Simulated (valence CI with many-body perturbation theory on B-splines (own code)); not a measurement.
The numbers below are computed, except where a source is named.
**Sensitivity of CI+MBPT for Fm60+**

Method: relativistic CI+MBPT: four valence electrons over a frozen Dirac-Fock core [Kr], a basis of 6 s, 6 p, 5 d, 5 f, 1 g functions for each j, with the one-electron correlation potential Σ1, the two-electron term Σ2, the three-electron term Σ3, Breit, model QED; selected CI, second order for the rest, scaled by the run's own slope (own B-spline code, finite nucleus).

No measured spectrum was set against this ion. As an estimate, large intervals hold to a few tenths of a per cent, small ones and those within an open d or f shell to about a per cent. The list stops below the first excitations out of the core. Only levels of the ground parity were solved; by the run's estimate the other parity begins above the list, which can be wrong where configurations are misplaced.

The reference run has the lowest level (4d3/2^4) J=0 and an ionisation energy of 3988.15 eV. Its largest variational space holds 8581 state functions.

Levels are named by their leading jj configuration (3d3/2^4 stands for four electrons in 3d with j = 3/2), which in mixed levels can hold well under half, so a name can repeat and another be missing. Letters in brackets count levels of one name in rising energy.

Changed runs:
A. orbitals per symmetry with explicit Σ2 and valence Breit (the others get mean screening factors) 5 → 1
B. size limit of the variational space 10000 → 3000; second order for the rest on → off; core polarisation of operators on → off
C. screening of Σ1 on → off
D. start configuration 4d4 → 5d4 (bad on purpose)

Excitation energies of the reference run in cm⁻¹, and shifts in cm⁻¹:

```csv
Level,Reference,A,B,C
(4d3/2^3 4d5/2) J=1,675815,+4.7,+37,+429
(4d3/2^3 4d5/2) J=4,737124,+65,+200,+429
(4d3/2^3 4d5/2) J=2,754837,+42,+210,+432
(4d3/2^3 4d5/2) J=3,768519,+62,+200,+431
(4d3/2^2 4d5/2^2) J=2 [a],1391270,+60,+118,+853
(4d3/2^2 4d5/2^2) J=0,1394770,+87,+0.1,+855
(4d3/2^2 4d5/2^2) J=4 [a],1412160,+85,+143,+857
(4d3/2^2 4d5/2^2) J=3 [a],1419130,+67,+153,+858
(4d3/2^2 4d5/2^2) J=5,1438600,+109,+89,+857
(4d3/2^2 4d5/2^2) J=6,1456060,+136,+25,+857
(4d3/2^2 4d5/2^2) J=1,1463880,+97,+67,+858
(4d3/2^2 4d5/2^2) J=3 [b],1474370,+116,+224,+855
Ionisation energy (eV),3988.15,+0.07,+6e-05,+0.20
```

Run D: It gave no result: the start configuration must fill the lowest shells above the core. The program said: "5d is not the lowest shell of its kind above the core".

Run times: 4 of the runs behind this needed 16 to 25 s of wall time each, on one thread of Intel Xeon 6975P-C (Granite Rapids). The hosts were shared, so the times are rough.
